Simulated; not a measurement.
Reactions of C2H8OSi2 (`[SiH3]C[SiH]1CO1`).

Gas-phase electronic energies from the program, PBE0-D4/def2-TZVP geometries. CBS: MP2 limit from def2 TZ/QZ plus the TZ coupled-cluster correction, frozen cores. This one scheme is used for every species. Triplets are unrestricted, without spin–orbit coupling. Elements past krypton have def2 core potentials. For In outer-core shells are correlated without core-valence functions, which leaves a few kJ/mol of doubt a bond. One conformer a species, not always the lowest.

Question: Order these by ΔE at CCSD(T)/CBS, lowest first. (Best estimate.)
A. `[SiH3]C[SiH]1CO1` → `O[Si]1([SiH3])CC1`
B. `[SiH3]C[SiH]1CO1` + `[OH][In]([SH])[O][SiH3]` → `[SiH3][O][In]([SH])[O][SiH3]` + `C[SiH]1CO1`
C. `[SiH3]C[SiH]1CO1` → `O[Si@H]1C[C@@H]1[SiH3]`
D. `[SiH3]C[SiH]1CO1` → `[SiH3][SiH]1CO1` + `[CH2]` (triplet)
E. `[SiH3]C[SiH]1CO1` + `SC1CO1` → `[SiH3]C1(S)CO1` + `C[SiH]1CO1`
F. `[SiH3]C[SiH]1CO1` + H₂ → `C[SiH]1CO1` + SiH₄
G. `[SiH3]C[SiH]1CO1` + `[SiH3]S[SiH2]S` → `[SiH3]S[SiH2]S[SiH3]` + `C[SiH]1CO1`

Answer: B (-23.4 kcal/mol), G (-16.0 kcal/mol), C (-13.3 kcal/mol), A (-10.7 kcal/mol), F (-4.0 kcal/mol), E (+2.8 kcal/mol), D (+116.6 kcal/mol).

Largest T1 diagnostic: 0.016, for `[OH][In]([SH])[O][SiH3]`.

Wall times of runs on species here: PBE0-D4/def2-TZVP vibrational analysis (8 runs), 0.15 s to 2.9 min each. They ran on 2 to 4 threads of various AMD EPYC, Arm Neoverse and Intel Xeon processors (where recorded). Some shared hosts; development build.
